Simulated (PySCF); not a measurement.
# Unknowns

PySCF 2.14 calculation with GFN2-xTB geometry, GIAO PBE0/pcSseg-1 shieldings and J couplings at B3LYP/pcJ-1; non-relativistic Hamiltonian, fast rotation and ring inversion assumed for equivalent nuclei, one conformer, no solvent.

Referencing at the same level of theory: 1H and 13C against TMS. Multiplet labels drop J under 1 Hz and among equivalent protons, and merge close values. Unscaled 3J(H,H) run several per cent high. Splittings of carbon signals by F and P are missing where no couplings were computed. Where no couplings were computed, multiplicities follow the n + 1 count of equivalent neighbours, and m marks all less simple cases (inequivalent or close neighbours, rings, F or P nearby). Acid and N–H amide carbonyl carbons lie up to 10 ppm further downfield in solution (hydrogen bonding). Shifts are as computed. Against solution values, carbons near 30 ppm lie about +3 ppm off and those near 130 ppm about +5 ppm. Of 1211 compounds with measured shifts, 218 miss one by over three times the rms of a fit or turn the order of signals round; such compounds aren't used in these exercises. OH and NH positions are gas-phase values without hydrogen bonding to other molecules.

Task: C7H4FNO. 1H NMR (600 MHz, computed): δ 8.21 (m, 1H), 7.90 (s, 1H), 7.59 (m, 1H), 7.54 (m, 1H). 13C{1H} NMR (computed): δ 169.8, 157.4, 157.0, 143.5, 127.2, 118.4, 104.2. What is it?

Result: `Fc1ccc2ncoc2c1`. Rings plus π bonds: 6 (2 rings in the answer). 7 carbon signals for 7 carbons: no two carbons are equivalent. Carbon types of the structure: 3 × C, 4 × CH, which accounts for all hydrogens. δC 169.8: aromatic carbon bearing fluorine; the electronegative substituent deshields the carbon that carries it. δC 157.4, 143.5: ring-fusion aromatic carbon. δC 157.0: aromatic CH between two ring heteroatoms. δC 127.2, 118.4, 104.2: aromatic CH.

The data come from this structure; uniqueness wasn't tested.

Task: C2H2O4. 1H NMR (400 MHz, computed): δ 6.61 (br s, 2H). 13C{1H} NMR (computed): δ 160.9 (C). What is it?

Result: oxalic acid (SMILES O=C(O)C(=O)O). Rings plus π bonds: 2 (no ring in the answer). 1 carbon signal for 2 carbons: some carbons are equivalent by symmetry or fast rotation. Carbon types of the structure: 2 × C, leaving 2 H on heteroatoms. δC 160.9: carboxylic acid carbon; it is a carbonyl in resonance with an O or N lone pair, the region of acids, esters and amides. δH 6.61: hydrogen on an acid hydroxyl oxygen; exchangeable; this is the value without hydrogen bonding to other molecules.

The shifts were computed for this structure.

Wall-clock times: PBE0/pcSseg-1 NMR shielding (2 runs, 8 to 14 atoms), 16 to 48 s each; B3LYP/pcJ-1 indirect spin-spin coupling (8 atoms), 44 s. They ran on one thread (processor not recorded). This isn't a like-for-like benchmark.
